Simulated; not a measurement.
Species: Rh III. Configuration: [Ar] 3d10 4s1 4p6 4d7 4f1 (not the ground configuration). Calculated with a radial shooting solver on a logarithmic mesh with Libxc functionals: Dirac Kohn-Sham, BLYP, spin-unpolarised, spherical densities, finite nucleus; open shells fill j = l - 1/2 first; Fermi nuclear charge, rms radius 4.4945 fm.

Unscreened Slater integrals over Kohn-Sham orbitals (hartree). Large and small components are both included. Empty in this configuration: 4f7/2.

integral             value
F0(4f5/2,4f5/2)    0.17405
F2(4f5/2,4f5/2)   0.088451
F4(4f5/2,4f5/2)   0.057096
F0(4f5/2,4d5/2)    0.22946
F2(4f5/2,4d5/2)   0.041685
F4(4f5/2,4d5/2)   0.017670
G1(4f5/2,4d5/2)   0.027114
G3(4f5/2,4d5/2)   0.015420
G5(4f5/2,4d5/2)   0.010507
F0(4f5/2,4d3/2)    0.22954
F2(4f5/2,4d3/2)   0.041167
G1(4f5/2,4d3/2)   0.026563
G3(4f5/2,4d3/2)   0.015105
F0(4f5/2,4p3/2)    0.23127
F2(4f5/2,4p3/2)   0.029705
G2(4f5/2,4p3/2)   0.010353
G4(4f5/2,4p3/2)  0.0067192
F0(4f5/2,4f7/2)    0.17403
F2(4f5/2,4f7/2)   0.088448
F4(4f5/2,4f7/2)   0.057096
G2(4f5/2,4f7/2)   0.088444
G4(4f5/2,4f7/2)   0.057093
G6(4f5/2,4f7/2)   0.041613
F0(4d5/2,4d5/2)    0.66541
F2(4d5/2,4d5/2)    0.33432
F4(4d5/2,4d5/2)    0.21941
F0(4d5/2,4d3/2)    0.66858
F2(4d5/2,4d3/2)    0.33588
G2(4d5/2,4d3/2)    0.33572
G4(4d5/2,4d3/2)    0.22035
F0(4d5/2,4p3/2)    0.73935
F2(4d5/2,4p3/2)    0.36719
G1(4d5/2,4p3/2)    0.46240
G3(4d5/2,4p3/2)    0.28333
F0(4d5/2,4f7/2)    0.22936
F2(4d5/2,4f7/2)   0.041631
F4(4d5/2,4f7/2)   0.017637
G1(4d5/2,4f7/2)   0.027053
G3(4d5/2,4f7/2)   0.015387
G5(4d5/2,4f7/2)   0.010484
F0(4d3/2,4d3/2)    0.67180
F2(4d3/2,4d3/2)    0.33751
F0(4d3/2,4p3/2)    0.74375
F2(4d3/2,4p3/2)    0.37042
G1(4d3/2,4p3/2)    0.46743
G3(4d3/2,4p3/2)    0.28653
F0(4d3/2,4f7/2)    0.22945
F2(4d3/2,4f7/2)   0.041113
G3(4d3/2,4f7/2)   0.015066
G5(4d3/2,4f7/2)   0.010265
F0(4p3/2,4p3/2)    0.84404
F2(4p3/2,4p3/2)    0.44334
F0(4p3/2,4f7/2)    0.23116
F2(4p3/2,4f7/2)   0.029656
G2(4p3/2,4f7/2)   0.010319
G4(4p3/2,4f7/2)  0.0066973
F0(4f7/2,4f7/2)    0.17400
F2(4f7/2,4f7/2)   0.088445
F4(4f7/2,4f7/2)   0.057095
F6(4f7/2,4f7/2)   0.041615

The calculation behind this took 0.17 s of wall time on one thread (processor not recorded).
